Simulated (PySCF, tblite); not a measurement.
Isomers of [C6H10P3]- (charge -1). Computed with GFN2-xTB (tblite): harmonic, unscaled wavenumbers at the GFN2-xTB geometry, gas phase. This tight-binding method is rough: wavenumbers can miss measured ones by several per cent, in bad cases by 10 to 20. One conformer each.

Electronic energies: PBE0/pcSseg-1 single points on the GFN2-xTB geometries (PySCF, gas phase).

```csv
SMILES,"electronic energy, lowest = 0 (kcal/mol)"
CC(C)(C)c1ppc[p-]1,0.1
CCc1ppc(CC)[p-]1,0.0
Cc1ppc(C(C)C)[p-]1,0.4
```

How do GFN2-xTB zero-point energies change the relative energies?

```
            SMILES  ZPE (kcal/mol)  of it from modes above 1550 cm⁻¹  electronic (kcal/mol)  with ZPE, lowest = 0 (kcal/mol)  lowest mode (cm⁻¹)  rings
  CCc1ppc(CC)[p-]1            91.6                              42.5                    0.0                              0.3                  35      1
CC(C)(C)c1ppc[p-]1            91.2                              42.9                    0.1                              0.0                  18      1
Cc1ppc(C(C)C)[p-]1            91.1                              42.6                    0.4                              0.1                 17i      1
```

The zero-point energies span 0.5 kcal/mol, from `Cc1ppc(C(C)C)[p-]1` to `CCc1ppc(CC)[p-]1`. Slightly imaginary modes are left out of the zero-point energy: `Cc1ppc(C(C)C)[p-]1` 17.1i cm⁻¹. With it `CC(C)(C)c1ppc[p-]1` becomes the lowest.

And how do the electronic energies of GFN2-xTB itself compare?

`CCc1ppc(CC)[p-]1` 2.9; `CC(C)(C)c1ppc[p-]1` 0.0; `Cc1ppc(C(C)C)[p-]1` 2.0 kcal/mol, lowest = 0. Against the energies above, taken from the same isomer `CCc1ppc(CC)[p-]1`, the largest difference is 3.0 kcal/mol.

Time and hardware: 3 of the runs behind this (PBE0/pcSseg-1 NMR shielding; inputs of 19 atoms) took 40 s to 2.4 min of wall time each, on one thread (processor not recorded).
